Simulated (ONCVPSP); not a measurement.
## Configuration tests for W (Z = 74) (ONCV)

W, optimised norm-conserving Vanderbilt (ONCV), made with ONCVPSP 4.0.1 (PBEsol, scalar-relativistic). Core [Kr] 4d10 4f14, reference 5s2 5p6 5d5 6s1. Waves: 5s+6s: rc 2.00 bohr, ncon 4, nbas 7, qcut 6.1 1/bohr, 2 projectors; 5p: rc 1.50 bohr, ncon 5, nbas 10, qcut 8.7 1/bohr, 1 projector; 5d: rc 2.30 bohr, ncon 3, nbas 8, qcut 7.1 1/bohr, 1 projector. Local part: polynomial inside 1.35 bohr (lpopt 5, dvloc0 -1 Ha). Core correction: Teter function, fcfact 1.75, rcfact 1.65.

Energies are relative to the spin-unpolarised reference configuration 5s2 5p6 5d5 6s1; without spin polarisation the order of configurations can differ from experiment. Not all tests gave a result: 1 of 4 tests not solved or not reliable.

| valence configuration | charge | ΔE all-electron (eV) | error AE − PS (meV) |
| --- | --- | --- | --- |
| 5s2 5p6 5d4 6s2 | 0 | -1.543 | -3.2 |
| 5s2 5p6 5d4 6s1 | +1 | 7.382 | -1.0 |
| 5s2 5p6 5d4 6s0 | +2 | 23.078 | -3.9 |

Levels in the configuration 5s2 5p6 5d4 6s0:

| level | all-electron (eV) | pseudo (eV) |
| --- | --- | --- |
| 5s | -95.192 | -95.260 |
| 5p | -59.323 | -59.344 |
| 5d | -19.906 | -19.906 |

Note: no bound ghost flagged; GHOST(+) flagged for s at 110.2 eV.

Run time: the ONCVPSP run behind this took 4.8 s on one thread (processor not recorded).
